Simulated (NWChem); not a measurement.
System: Al$_{2}$H$_{6}$O$_{2}$; SMILES of its parts [OH][AlH2].[OH][AlH2]

NWChem input:

```
start job
memory heap 200 mb stack 900 mb global 1100 mb
geometry units angstroms noautoz
  Al     0.000000    -1.426546     0.000000
  Al     0.000000     1.426546     0.000000
  O      1.229400    -0.000000     0.081763
  H      2.008761     0.000000    -0.491817
  H     -0.205882    -2.186712     1.379251
  H      0.205882    -2.186713    -1.379250
  O     -1.229400    -0.000000    -0.081763
  H     -2.008761     0.000000     0.491818
  H     -0.205882     2.186712     1.379251
  H      0.205882     2.186713    -1.379250
end
basis spherical
  Al library def2-svp
  O library def2-svp
  H library def2-svp
end
dft
  xc m06-l
  iterations 150
  mulliken
end
task dft energy
```

Excerpt of the output:

```
             Northwest Computational Chemistry Package (NWChem) 7.3.0
             --------------------------------------------------------

 C1  symmetry detected

                             Geometry "geometry" -> ""
                             -------------------------

 Output coordinates in angstroms (scale by  1.889725989 to convert to a.u.)

  No.       Tag          Charge          X              Y              Z
 ---- ---------------- ---------- -------------- -------------- --------------
    1 Al                  13.0000    -0.00000000    -1.42654600    -0.00000006
    2 Al                  13.0000    -0.00000000     1.42654600    -0.00000006
    3 O                    8.0000     1.22953297    -0.00000000     0.07973837
    4 H                    1.0000     2.00794840     0.00000000    -0.49512423
    5 H                    1.0000    -0.20361050    -2.18671200     1.37958809
    6 H                    1.0000     0.20361050    -2.18671300    -1.37958722
    7 O                    8.0000    -1.22953297     0.00000000    -0.07973849
    8 H                    1.0000    -2.00794840    -0.00000000     0.49512511
    9 H                    1.0000    -0.20361050     2.18671200     1.37958809
   10 H                    1.0000     0.20361050     2.18671300    -1.37958722

 Effective nuclear repulsion energy (a.u.)     222.6498532423

                                 NWChem DFT Module
                                 -----------------

 Summary of "ao basis" -> "ao basis" (spherical)
 ------------------------------------------------------------------------------
       Tag                 Description            Shells   Functions and Types
 ---------------- ------------------------------  ------  ---------------------
 Al                         def2-svp                 8       18   4s3p1d
 O                          def2-svp                 6       14   3s2p1d
 H                          def2-svp                 3        5   2s1p

            General Information
            -------------------
          SCF calculation type: DFT
          Wavefunction type:  closed shell.
          No. of atoms     :    10
          No. of electrons :    48
           Alpha electrons :    24
            Beta electrons :    24
          Charge           :     0
          Spin multiplicity:     1
          Use of symmetry is: off; symmetry adaption is: off
          Maximum number of iterations: 150
          AO basis - number of functions:    94
                     number of shells:    46
          Convergence on energy requested:  1.00D-06
          Convergence on density requested:  1.00D-05
          Convergence on gradient requested:  5.00D-04

              XC Information
              --------------
                        M06-L Method XC Functional
                         M06-L Exchange Functional  1.000
                       M06-L Correlation Potential  1.000

             Grid Information
             ----------------
          Grid used for XC integration:  medium
          Radial quadrature: Mura-Knowles
          Angular quadrature: Lebedev.
          Tag              B.-S. Rad. Rad. Pts. Rad. Cut. Ang. Pts.
          ---              ---------- --------- --------- ---------
          Al                  1.25       88          11.0       590
          O                   0.60       49           9.0       434
          H                   0.35       45          12.0       434
          Grid pruning is: on
          Number of quadrature shells:   544
          Spatial weights used:  Erf1

      Superposition of Atomic Density Guess
      -------------------------------------

 Sum of atomic energies:        -635.96081621

      Non-variational initial energy
      ------------------------------

 Total energy =    -637.021671
 1-e energy   =   -1325.008512
 2-e energy   =     465.336987
 HOMO         =      -0.350000
 LUMO         =       0.018607

     ---------------------------------------------
      Total Density - Mulliken Population Analysis
     ---------------------------------------------

    Atom       Charge   Shell Charges
 -----------   ------   -------------------------------------------------------
    1 Al  13    12.09   2.00  1.99  0.85  0.16  5.93  0.60  0.40  0.16
    2 Al  13    12.09   2.00  1.99  0.85  0.16  5.93  0.60  0.40  0.16
    3 O    8     8.84   1.99  1.09  0.65  3.08  2.02  0.00
    4 H    1     0.62   0.50  0.06  0.06
    5 H    1     1.22   0.72  0.50  0.01
    6 H    1     1.22   0.72  0.50  0.01
    7 O    8     8.84   1.99  1.09  0.65  3.08  2.02  0.00
    8 H    1     0.62   0.50  0.06  0.06
    9 H    1     1.22   0.72  0.50  0.01
   10 H    1     1.22   0.72  0.50  0.01

   convergence    iter        energy       DeltaE   RMS-Dens  Diis-err
 ---------------- ----- ----------------- --------- --------- ---------
 d= 0,ls=0.0,diis     1   -638.7183225469 -8.61D+02  1.23D-02  5.87D-01
 d= 0,ls=0.0,diis     2   -638.6567701230  6.16D-02  8.13D-03  1.35D+00
 d= 0,ls=0.0,diis     3   -638.7876992280 -1.31D-01  8.89D-04  1.75D-02
 d= 0,ls=0.0,diis     4   -638.7893182729 -1.62D-03  1.40D-04  3.14D-04
 d= 0,ls=0.0,diis     5   -638.7794218710  9.90D-03  1.19D-04  4.13D-03
  Resetting Diis
 d= 0,ls=0.0,diis     6   -638.7795560519 -1.34D-04  4.65D-05  3.87D-03
 d= 0,ls=0.0,diis     7   -638.7796042117 -4.82D-05  3.28D-03  3.77D-03
 d= 0,ls=0.0,diis     8   -638.7814705907 -1.87D-03  4.91D-04  3.62D-04
 d= 0,ls=0.0,diis     9   -638.7815080376 -3.74D-05  1.46D-04  2.30D-04
 d= 0,ls=0.0,diis    10   -638.7815273260 -1.93D-05  5.11D-05  5.12D-05
 d= 0,ls=0.0,diis    11   -638.7815324860 -5.16D-06  8.50D-06  1.23D-06
 d= 0,ls=0.0,diis    12   -638.7815326235 -1.38D-07  1.61D-06  1.39D-08

         Total DFT energy =     -638.781532623549
      One electron energy =    -1328.537399970273
           Coulomb energy =      523.959644509272
    Exchange-Corr. energy =      -56.853630404870
 Nuclear repulsion energy =      222.649853242323

[...]
```

Level: M06-L/def2-SVP. Structure relaxed at the B3LYP/6-31G* (spherical d) level.
